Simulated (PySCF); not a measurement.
The vertical singlet excitations below were computed for one of the candidates. The calculation used TDDFT wB97X-D/def2-SVPD, vertical, gas phase, core orbitals frozen in the response (PySCF). Geometries: PBE0-D3(BJ)/def2-SVP, one conformer each.

```csv
state,E (eV),λ (nm),f
S1,7.14,173.7,0.027
S2,7.27,170.6,0.022
S3,8.36,148.3,0.058
S4,8.37,148.1,0.068
S5,8.43,147.1,0.0009
S6,8.52,145.6,0.0017
S7,8.74,141.9,0.042
S8,8.87,139.8,0.0016
S9,9.00,137.8,0.0056
S10,9.34,132.7,0.019
```

Orbital energies (eV): HOMO-3 -11.98, HOMO-2 -11.16, HOMO-1 -9.50, HOMO -9.48, LUMO 1.63, LUMO+1 2.70, LUMO+2 2.89.

**Question.** Which structure fits?
A. `[H]B([H])([H])<-NC(C)(C)C`
B. `[C-]#[N+]C(C)C`
C. `C1=N[C@H]1CN`
D. `C=C[C@H]1CN1`

**Answer.** A. Its S1 lies at 7.14 eV; the nearest of the others has S1 at 6.38 eV. S1 is HOMO→LUMO (79%), HOMO→LUMO+1 (14%). Löwdin shares by element: HOMO (one of a set within 0.03 eV) hydrogen 47% or more, boron 41%; LUMO hydrogen 18% or more, carbon 15% or more, boron 14% (atoms not listed hold the other 53%). At the same level the other candidates give, for their lowest levels:
- `[C-]#[N+]C(C)C`: 8.00 eV (f 0.000); 8.13 eV (f 0.065); 8.21 eV (f 0.069); 8.29 eV (f 0.005); 8.29 eV (f 0.002); T1 6.02 eV; HOMO -10.56, LUMO 2.05 eV
- `NC[C@H]1C=N1`: 5.10 eV (f 0.000); 6.06 eV (f 0.009); 6.85 eV (f 0.036); 7.45 eV (f 0.016); 7.79 eV (f 0.012); T1 4.47 eV; HOMO -8.88, LUMO 1.14 eV
- `C=C[C@H]1CN1`: 6.38 eV (f 0.191); 7.03 eV (f 0.032); 7.49 eV (f 0.013); 7.57 eV (f 0.144); 7.84 eV (f 0.017); T1 4.35 eV; HOMO -8.82, LUMO 1.75 eV
Triplets come from the Tamm–Dancoff approximation.

Run times: 4 timed runs behind this (TDDFT wB97X-D/def2-SVPD; inputs of 11 to 20 atoms) needed 36 s to 2.3 min of wall time each, on one thread of AMD EPYC or Arm Neoverse V1 (where recorded). Some hosts were shared with other jobs.
